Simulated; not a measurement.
fac-FeCl3(THF)3 (C12H24Cl3FeO3). Total charge 0; quartet. Geometry PBE-D4/def2-SVP; atoms count from 1.

Cartesian coordinates in Å:
```
Fe 0.305 0.398 -1.418
Cl 2.133 -0.588 -2.249
O -1.570 0.738 -0.382
C -2.357 -0.407 0.057
C -3.784 0.114 0.158
C -3.833 1.077 -1.034
C -2.465 1.743 -0.969
H -1.916 -0.777 1.001
H -2.277 -1.199 -0.717
H -4.529 -0.703 0.100
H -3.943 0.658 1.113
H -3.922 0.508 -1.982
H -4.662 1.810 -0.984
H -2.050 2.041 -1.948
H -2.451 2.626 -0.293
Cl -0.942 -0.458 -3.034
O 1.351 1.002 0.263
C 0.632 1.818 1.231
C 1.717 2.573 1.987
C 2.735 2.830 0.869
C 2.719 1.513 0.104
H 0.012 1.140 1.848
H -0.027 2.513 0.670
H 1.329 3.498 2.455
H 2.157 1.941 2.787
H 2.378 3.644 0.206
H 3.746 3.090 1.238
H 2.920 1.606 -0.978
H 3.403 0.754 0.539
Cl 0.452 2.593 -2.088
O 0.243 -1.645 -0.075
C 1.344 -1.854 0.841
C 1.505 -3.367 0.946
C 1.158 -3.799 -0.484
C -0.007 -2.872 -0.817
H 1.100 -1.353 1.800
H 2.255 -1.388 0.408
H 2.525 -3.661 1.264
H 0.783 -3.795 1.673
H 2.007 -3.586 -1.166
H 0.891 -4.870 -0.576
H -0.088 -2.614 -1.890
H -0.980 -3.291 -0.472
```

Single mean-field runs in def2-TZVP are fitted with def2-universal-jkfit. The charge 0 quartet is spin-contaminated (final ⟨S²⟩ up to 3.93, 3.75 for a pure state). The name describes the sextet; other states may take another shape. At PBE0-D4/def2-TZVP a sextet of charge 0 lies 1.05 eV below the quartet, each at its own geometry.

Problem. Estimate the Mulliken populations of the heavy atoms from the PBE0/def2-TZVP orbitals of the program.

Solution. 
```tsv
atom	charge (e)	spin (α − β)	d electrons
Fe1	0.55	3.09	6.32
Cl2	-0.34	-0.11	–
O3	-0.27	-0.02	–
C4	-0.10	0.00	–
C5	-0.16	0.00	–
C6	-0.18	0.00	–
C7	-0.09	0.00	–
Cl16	-0.31	-0.14	–
O17	-0.24	-0.01	–
C18	-0.09	0.00	–
C19	-0.17	0.00	–
C20	-0.18	0.00	–
C21	-0.09	0.00	–
Cl30	-0.45	0.17	–
O31	-0.31	0.01	–
C32	-0.08	0.00	–
C33	-0.17	0.00	–
C34	-0.18	0.00	–
C35	-0.09	0.00	–
```
Mulliken values depend strongly on the basis.

Problem. Where does the spin sit?

Solution. Summed by element: Fe 3.09, Cl -0.08, O -0.02, C 0.01, H 0.01, of 3 unpaired in all. Largest on single atoms: Fe1 3.09, Cl30 0.17, Cl16 -0.14.

Problem. And the Mayer bond orders between heavy atoms (over 0.3)?

Solution. Fe1–Cl2 0.89 (2.24 Å); Fe1–O3 0.31 (2.17 Å); Fe1–Cl16 0.91 (2.21 Å); Fe1–O17 0.37 (2.07 Å); Fe1–Cl30 0.86 (2.30 Å); O3–C4 0.88 (1.46 Å); O3–C7 0.85 (1.47 Å); C4–C5 1.02 (1.52 Å); C5–C6 1.00 (1.53 Å); C6–C7 1.02 (1.52 Å); O17–C18 0.86 (1.46 Å); O17–C21 0.84 (1.47 Å); C18–C19 1.03 (1.52 Å); C19–C20 1.00 (1.53 Å); C20–C21 1.02 (1.52 Å); O31–C32 0.93 (1.45 Å); O31–C35 0.89 (1.46 Å); C32–C33 1.03 (1.53 Å); C33–C34 1.00 (1.53 Å); C34–C35 1.04 (1.53 Å).
